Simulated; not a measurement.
Am V, configuration [Rn] 5f4 7p1 (not the ground configuration).

Calculated with a radial shooting solver on a logarithmic mesh with Libxc functionals: scalar-relativistic Kohn-Sham, PBEsol, spin-polarised, spherical densities, point nucleus; open shells are filled with parallel spins first (spin-orbit coupling, left out, can overturn this in heavy ions).

Energy parts (eV):
part                       energy
total                  -826669.58
kinetic                 987937.64
electron-nucleus      -2102579.34
Hartree                 301340.87
exchange-correlation    -13368.75

Orbitals (lengths in bohr, moments of r in powers of bohr; r(max) is where P^2 peaks; r(90%) holds 90 % of the orbital's charge):
\begin{tabular}{lrrrrr}
orbital & occ. & eigenvalue (eV) & r(max) & <r^2> & r(90%) \\ \hline
1s up & 1 & -125675.4 & 0.007642 & 0.0002382 & 0.0241 \\
1s down & 1 & -125675.4 & 0.007642 & 0.0002382 & 0.0241 \\
2s up & 1 & -23833.83 & 0.04589 & 0.003545 & 0.0853 \\
2s down & 1 & -23833.80 & 0.04589 & 0.003545 & 0.0853 \\
2p up & 3 & -19560.17 & 0.03963 & 0.003232 & 0.0840 \\
2p down & 3 & -19560.15 & 0.03963 & 0.003232 & 0.0840 \\
3s up & 1 & -6120.608 & 0.1302 & 0.02272 & 0.207 \\
3s down & 1 & -6120.087 & 0.1302 & 0.02272 & 0.207 \\
3p up & 3 & -4944.557 & 0.1339 & 0.02472 & 0.218 \\
3p down & 3 & -4944.011 & 0.1339 & 0.02472 & 0.218 \\
3d up & 5 & -3979.514 & 0.1096 & 0.02064 & 0.206 \\
3d down & 5 & -3979.081 & 0.1096 & 0.02064 & 0.206 \\
4s up & 1 & -1628.708 & 0.2894 & 0.1041 & 0.434 \\
4s down & 1 & -1628.348 & 0.2894 & 0.1041 & 0.434 \\
4p up & 3 & -1245.301 & 0.3111 & 0.1228 & 0.475 \\
4p down & 3 & -1244.987 & 0.3111 & 0.1228 & 0.474 \\
4d up & 5 & -878.7052 & 0.3138 & 0.1334 & 0.503 \\
4d down & 5 & -878.3578 & 0.3139 & 0.1333 & 0.503 \\
4f up & 7 & -496.5468 & 0.2706 & 0.1300 & 0.515 \\
4f down & 7 & -496.0228 & 0.2707 & 0.1299 & 0.515 \\
5s up & 1 & -408.9632 & 0.5961 & 0.4367 & 0.881 \\
5s down & 1 & -407.2623 & 0.5955 & 0.4351 & 0.879 \\
5p up & 3 & -288.2943 & 0.6642 & 0.5572 & 1.00 \\
5p down & 3 & -286.1096 & 0.6632 & 0.5549 & 0.999 \\
5d up & 5 & -166.0955 & 0.7452 & 0.7565 & 1.18 \\
5d down & 5 & -163.4814 & 0.7434 & 0.7538 & 1.18 \\
5f up & 4 & -53.7026 & 0.9252 & 1.525 & 1.76 \\
5f down & 0 & -51.0163 & 0.9233 & 1.558 & 1.78 \\
6s up & 1 & -100.5086 & 1.238 & 1.957 & 1.87 \\
6s down & 1 & -98.0442 & 1.242 & 1.980 & 1.88 \\
6p up & 3 & -68.8490 & 1.458 & 2.808 & 2.25 \\
6p down & 3 & -66.9570 & 1.467 & 2.852 & 2.27 \\
6d up & 0 & -38.6334 & 1.885 & 5.102 & 3.09 \\
6d down & 0 & -37.3172 & 1.898 & 5.133 & 3.09 \\
6f up & 0 & -18.3911 & 3.355 & 15.02 & 5.27 \\
7s up & 0 & -35.4175 & 2.668 & 8.818 & 3.94 \\
7s down & 0 & -34.0649 & 2.673 & 8.737 & 3.91 \\
7p up & 1 & -27.2052 & 3.247 & 12.64 & 4.70 \\
\end{tabular}

The highest occupied level is 7p up at -27.205 eV. The configuration is held as typed, so some empty levels lie below it. The density falls to 0.001 e/bohr^3 at r = 4.32 bohr. Summed over all electrons, <r^2> = 55.95 bohr^2, which gives a Langevin (diamagnetic) susceptibility term of -44.3 x 10^-6 cm^3/mol.

Run time: the run behind this took 0.52 s on one thread (processor not recorded).
